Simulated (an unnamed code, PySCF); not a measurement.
CH10FNSi3, SMILES C[SiH2][Si@@H](N)[SiH2]F. Atoms are numbered in the order given.

```xyz
16

C      2.9660     0.9373     0.0098
Si     1.7759     0.0178     1.1474
Si    -0.0402    -0.8218    -0.0797
N     -1.0280    -1.8192     0.9496
Si    -1.3638     0.9798    -0.7718
F     -2.7102     0.4275    -1.5226
H      3.3387     0.2705    -0.7825
H      3.8308     1.3209     0.5721
H      2.4660     1.7917    -0.4717
H      2.4753    -1.1227     1.8253
H      1.2669     0.9309     2.2204
H      0.5175    -1.4752    -1.3206
H     -1.9337    -2.1228     0.6060
H     -0.5879    -2.5613     1.4835
H     -1.8106     1.8049     0.3905
H     -0.6313     1.8612    -1.7324
```
Charge 0, spin multiplicity 1.

Geometry: PBE0-D3(BJ)/def2-SVP. The structure was generated by enumeration; whether it is a known compound was not checked. One conformer was computed; it need not be the lowest.

Two levels are set side by side: PBE-D3(BJ)/def2-SVP (unnamed code) and PBE0-D3(BJ)/def2-SVP (unnamed code). Each level has its own optimised geometry; the coordinates shown are those of the second. Frequencies come from the Hessian of PySCF at each geometry. Differences are taken from unrounded values.

```tsv
quantity	PBE0-D3(BJ)	PBE-D3(BJ)	PBE-D3(BJ) minus PBE0-D3(BJ)
mean bond length (Å)	1.519	1.529	0.011
bond C1–Si2 (Å)	1.886	1.897	0.011
bond Si2–Si3 (Å)	2.347	2.355	0.008
bond Si3–N4 (Å)	1.741	1.757	0.016
bond Si3–Si5 (Å)	2.340	2.348	0.008
bond Si5–F6 (Å)	1.638	1.652	0.015
bond C1–H7 (Å)	1.101	1.108	0.008
bond C1–H8 (Å)	1.101	1.108	0.008
bond C1–H9 (Å)	1.101	1.109	0.008
bond Si2–H10 (Å)	1.500	1.510	0.011
bond Si2–H11 (Å)	1.498	1.508	0.010
bond Si3–H12 (Å)	1.509	1.522	0.013
bond N4–H13 (Å)	1.015	1.025	0.010
bond N4–H14 (Å)	1.015	1.024	0.010
bond Si5–H15 (Å)	1.494	1.506	0.012
bond Si5–H16 (Å)	1.495	1.508	0.012
highest harmonic wavenumber (cm⁻¹)	3692	3559	-133
mean harmonic wavenumber (cm⁻¹)	1144	1107	-37
zero-point energy (kcal/mol)	68.69	66.46	-2.22
```

Exact exchange shortens and stiffens bonds; PBE has none. Differences between two approximate levels are no errors against the true value.
